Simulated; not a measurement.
Species: Nb31+. Configuration: [He] 2s1 2p6 3p1 (not the ground configuration). All-electron calculation, scalar-relativistic Kohn-Sham, SCAN, spin-unpolarised, spherical densities, finite nucleus; meta-GGA in the generalised Kohn-Sham scheme; Fermi nuclear charge, rms radius 4.324 fm. Program: a radial shooting solver on a logarithmic mesh with Libxc functionals.

Normalised radial functions P(r) = r R(r), r in bohr:

r,1s,2s,3p
0.002624,1.3664,0.4576,0.0086
0.002935,1.5013,0.5024,0.0105
0.003256,1.6363,0.5471,0.0127
0.003642,1.7923,0.5987,0.0155
0.004074,1.9595,0.6537,0.0190
0.004521,2.1248,0.7078,0.0229
0.005056,2.3131,0.7691,0.0280
0.00561,2.4972,0.8286,0.0337
0.006275,2.7043,0.8949,0.0412
0.007019,2.9192,0.9628,0.0502
0.007788,3.1239,1.0265,0.0603
0.008711,3.3475,1.0945,0.0734
0.009666,3.5553,1.1557,0.0878
0.01081,3.7755,1.2179,0.1064
0.01209,3.9872,1.2736,0.1287
0.01342,4.1714,1.3173,0.1531
0.01501,4.3504,1.3524,0.1840
0.01665,4.4927,1.3707,0.2175
0.01863,4.6133,1.3712,0.2595
0.02083,4.6925,1.3473,0.3080
0.02312,4.7225,1.2990,0.3595
0.02586,4.7016,1.2144,0.4221
0.02869,4.6280,1.1017,0.4869
0.03209,4.4867,0.9400,0.5636
0.0359,4.2801,0.7337,0.6465
0.03983,4.0314,0.5012,0.7277
0.04455,3.7070,0.2067,0.8178
0.04983,3.3337,-0.1289,0.9065
0.05529,2.9549,-0.4704,0.9835
0.06185,2.5271,-0.8605,1.0547
0.06862,2.1264,-1.2309,1.1038
0.07676,1.7077,-1.6221,1.1299
0.08585,1.3200,-1.9841,1.1190
0.09526,1.0020,-2.2723,1.0677
0.1066,0.7122,-2.5109,0.9596
0.1182,0.4952,-2.6501,0.8042
0.1322,0.3165,-2.6982,0.5746
0.1479,0.1897,-2.6357,0.2829
0.1641,0.1107,-2.4825,-0.0355
0.1836,0.0574,-2.2293,-0.4133
0.2037,0.0287,-1.9336,-0.7790
0.2278,0.0124,-1.5796,-1.1558
0.2548,0.0048,-1.2208,-1.4820
0.2828,0.0018,-0.9103,-1.7107
0.3163,0.0005,-0.6224,-1.8498
0.3509,0.0002,-0.4097,-1.8659
0.3925,0.0000,-0.2417,-1.7626
0.4391,0.0000,-0.1306,-1.5531
0.4872,0.0000,-0.0675,-1.2940
0.5449,0.0000,-0.0298,-0.9869
0.6046,0.0000,-0.0125,-0.7123
0.6763,0.0000,-0.0043,-0.4595
0.7564,0.0000,-0.0013,-0.2684
0.8394,0.0000,-0.0003,-0.1478
0.9388,0.0000,-0.0001,-0.0692
1.042,0.0000,0.0000,-0.0304
1.165,0.0000,0.0000,-0.0109

1s: eigenvalue -20661 eV, 0 radial nodes, <r> = 0.0360 bohr, 90 % of the charge inside 0.0645 bohr. 2s: eigenvalue -4310.6 eV, 1 radial node at r = 0.0478 bohr, <r> = 0.154 bohr, 90 % of the charge inside 0.236 bohr. 3p: eigenvalue -1652.3 eV, 1 radial node at r = 0.162 bohr, <r> = 0.359 bohr, 90 % of the charge inside 0.529 bohr.

The calculation behind this took 0.05 s on one thread of Intel Xeon Platinum 8488C. The host was shared with other jobs.
